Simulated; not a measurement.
Consider the substitution at a C–Si bond: `C#C[Si](F)(F)C#C` + H₂S → `C#CS` + `C#C[SiH](F)F`.

Calculated with an electronic-structure code (gas phase, PBE0-D4/def2-TZVP geometries, no zero-point term in ΔE). CBS: MP2 limit from def2 TZ/QZ plus the TZ coupled-cluster correction, frozen cores. This one scheme is used for every species. DFT in def2-TZVPP. HSE06 is defined as in plane-wave codes. Each species was taken in one conformer, which may not be the lowest.

```csv
level,ΔE (eV)
PBE0-D4,0.78
HSE06,0.75
SCS-MP2/def2-QZVPP,0.87
HF/CBS(def2),0.89
```

(1) What does CCSD(T)/CBS give? (An estimate is asked.)

(2) What do rigid-rotor, harmonic-oscillator terms from PBE0-D4/def2-TZVP frequencies (298.15 K, 1 bar) make of the CCSD(T)/CBS value? (Estimate.)

Largest T1 diagnostic among the species: 0.013.

## Answers

(1) The calculation gave: +0.88 eV. The listed levels differ from it by -0.10, -0.13, -0.01, 0.01 eV.

(2) The calculation gave: ΔZPE = +0.03 eV, ΔH = +0.89 eV, ΔS = 14 J/(mol·K), ΔG = +0.84 eV.

Leaving LDA and LC-ωPBE aside and taking each functional with its dispersion term where it has one, the values, not all of them listed here, spread over 0.14 eV, from PBE-D4 to B97M-V. At CCSD(T), def2-SVP lies −0.04 eV from the extrapolated value and def2-TZVPP +0.01 eV.

CCSD(T)/CBS has its own doubt, a few kJ/mol and more with outer-core shells, so smaller differences from it don't rank the levels.

Wall-clock times of runs on species here (3 to 9 atoms): CCSD(T)/def2-SVP single point (4 runs), 0.15 to 6.5 s each on 2 to 4 threads; CCSD(T)/def2-QZVPP single point (2 runs), 8 s to 2.2 min each on 2 threads. The processor was Arm Neoverse V2 (where recorded). Some hosts were shared, and the program was a development build.
